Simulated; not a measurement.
Reactions of C₂H₅AlO, SMILES `[OH][Al]1[CH2][CH2]1`.

Program: an electronic-structure code. Geometries: PBE0-D4/def2-TZVP. ΔE: electronic, gas phase. CBS: MP2 limit from def2 TZ/QZ plus the TZ coupled-cluster correction, frozen cores. DFT in def2-TZVPP. def2 core potentials past Kr. For Br, Ga, I, Mg, W outer-core shells are correlated without core-valence functions, which leaves a few kJ/mol of doubt a bond. Scalar relativity is left out up to krypton. Each species was taken in one conformer, which may not be the lowest. Close contacts that the SMILES don't draw, and that count in the energies: Al···I 2.87 Å in `I[CH2][Al]1[CH2][CH2]1`.

```csv
reaction,CCSD(T)/CBS(def2) (kJ/mol)
`[OH][Al]1[CH2][CH2]1` + `[O]=[W](=[O])([OH])[Cl]` → `[Cl][Al]1[CH2][CH2]1` + `[O]=[W](=[O])([OH])[OH]`,-3
`[OH][Al]1[CH2][CH2]1` + `[SiH3][BH][AlH][SiH3]` → `[SiH3][AlH][Al]1[CH2][CH2]1` + `OB[SiH3]`,?
`[OH][Al]1[CH2][CH2]1` + `N=CC(F)([SiH3])S` → `N=[CH][Al]1[CH2][CH2]1` + `OC(F)([SiH3])S`,186
`[OH][Al]1[CH2][CH2]1` + `C=C(N)CI` → `I[CH2][Al]1[CH2][CH2]1` + `C=C(N)O`,141
`[OH][Al]1[CH2][CH2]1` + `C[N](C)[Mg][NH2]` → `[NH2][Al]1[CH2][CH2]1` + `C[N](C)[Mg][OH]`,-22
`[OH][Al]1[CH2][CH2]1` + `C[SiH2]C(F)F` → `[CH3][Al]1[CH2][CH2]1` + `O[SiH2]C(F)F`,?
`[OH][Al]1[CH2][CH2]1` + `[Cl][Ga]([Cl])[I]` → `[I][Al]1[CH2][CH2]1` + `[OH][Ga]([Cl])[Cl]`,42
`[OH][Al]1[CH2][CH2]1` + `[SiH3]C(Cl)Br` → `[Br][Al]1[CH2][CH2]1` + `OC([SiH3])Cl`,-11
```

Q: Fill in the missing values. (An estimate is asked.)

A: Computed: `[OH][Al]1[CH2][CH2]1` + `[SiH3][BH][AlH][SiH3]` → `[SiH3][AlH][Al]1[CH2][CH2]1` + `OB[SiH3]`: -61.6 kJ/mol; `[OH][Al]1[CH2][CH2]1` + `C[SiH2]C(F)F` → `[CH3][Al]1[CH2][CH2]1` + `O[SiH2]C(F)F`: +34.1 kJ/mol.

Largest T1 diagnostic: 0.023, for `[O]=[W](=[O])([OH])[OH]`.

Wall-clock times of runs on species here (4 to 13 atoms): PBE0-D4/def2-TZVPP single point (25 runs), 0.75 to 13 s each on 2 to 4 threads, plus one NVIDIA H100 GPU for one of the runs; PBE0-D4/def2-TZVP vibrational analysis (17 runs), 21 s to 11 min each on 2 to 4 threads. They ran on various AMD EPYC, Arm Neoverse and Intel Xeon processors (where recorded). Some hosts and some GPUs were shared, and the program was a development build.
